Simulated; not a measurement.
Task: Neutral plutonium is in [Rn] 5f7 7s1. Method: non-relativistic Kohn-Sham, PBE, spin-polarised, spherical densities, point nucleus; computed with a radial shooting solver on a logarithmic mesh with Libxc functionals. Open shells are filled with parallel spins first. One electron is removed from 7s, 5f, 6s, 6p in turn, with full relaxation. Which removal costs least, and what does each cost?

Result: 7s 4.169 eV; 5f 9.204 eV; 6p 19.352 eV; 6s 32.815 eV. The 7s electron leaves first.

Time and hardware: 5 timed runs behind this needed 0.27 to 0.35 s of wall time each (median 0.28 s), on one thread (processor not recorded).
